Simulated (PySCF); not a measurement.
# Mayer bond orders and bond lengths

Species: C4H12FPSi2.
Atom-mapped SMILES: `[F:1][CH2:2][C@@H:3]1[CH2:4][C@H:5]1[SiH2:6][SiH2:7][PH2:8]` (hydrogens: H9, H10 on C2; H11 on C3; H12, H13 on C4; H14 on C5; H15, H16 on Si6; H17, H18 on Si7; H19, H20 on P8)

Geometry (GFN2-xTB, Å), atoms numbered from 1 in this order:
```xyz
20
C4H12FPSi2 angstrom
F      0.3347    0.9040    2.2915
C      1.4496    1.0706    1.4941
C      1.4539    0.0496    0.3912
C      2.2087    0.3188   -0.8705
C      0.7081    0.3287   -0.8873
Si    -0.3170   -1.0485   -1.6760
Si    -2.3204   -1.2045   -0.5089
P     -2.9171    0.8535    0.1548
H      2.3159    0.9638    2.1571
H      1.4016    2.0915    1.1016
H      1.4489   -0.9696    0.7602
H      2.7216   -0.5090   -1.3353
H      2.7339    1.2586   -0.9623
H      0.2576    1.3152   -0.9399
H     -0.4505   -0.7230   -3.1022
H      0.4883   -2.2763   -1.6099
H     -2.2674   -2.1380    0.6272
H     -3.4364   -1.6706   -1.3425
H     -3.8695    0.4365    1.0640
H     -1.9499    0.9593    1.1289
```

Bond orders from the PBE0/pcSseg-1 density (PySCF). Isolated species at its GFN2-xTB geometry (one conformer only).

Problem. Where do the orders between heavy atoms depart from those drawn in the SMILES?

Solution. The largest departure is 0.140, at C5–Si6 (drawn single, 0.860). Drawn single, order below 0.88: F1–C2 (0.875) and C5–Si6 (0.860).

Problem. Set the Mayer orders of the bonds between heavy atoms beside their lengths.

Solution. 
```tsv
bond	drawn as	length (Å)	Mayer order
F1–C2	single	1.381	0.875
C2–C3	single	1.503	1.043
C3–C4	single	1.495	0.929
C4–C5	single	1.501	0.957
C5–Si6	single	1.889	0.860
Si6–Si7	single	2.324	0.890
Si7–P8	single	2.243	0.996
C5–C3	single	1.506	0.903
```

Bonds between the same two heavy elements. C–C: lowest C5–C3 (0.903, 1.506 Å), highest C2–C3 (1.043, 1.503 Å); in 2 of the 6 pairs the longer bond (by over 0.003 Å) has the higher order (by 0.02 or more).

Problem. And the bonds to hydrogen?

Solution. C–H: 0.94 to 0.96 (6 bonds); H–Si: 0.91 to 0.95 (4 bonds); H–P: 0.92 to 0.94 (2 bonds).

Problem. Sum the orders of all bonds at each heavy atom with more than one neighbour and set the sums beside the valence in the SMILES.

Solution. C2 3.811 (drawn 4), C3 3.816 (drawn 4), C4 3.794 (drawn 4), C5 3.655 (drawn 4), Si6 3.637 (drawn 4), Si7 3.722 (drawn 4), P8 2.850 (drawn 3). Orders between atoms that aren't bonded are not in these sums.

For a closed shell the Mayer order of atoms A and B is Σ (PS)μν (PS)νμ over the basis functions μ on A and ν on B, with P the density and S the overlap matrix.

These values come from a run that also computed NMR shieldings. The run took 57 s of wall time on one thread, Intel Xeon Platinum 8375C at 2.90 GHz (x86_64), shared host with 128 logical CPUs at a one-minute load of 74, and the process peaked at 1.0 GiB of memory.
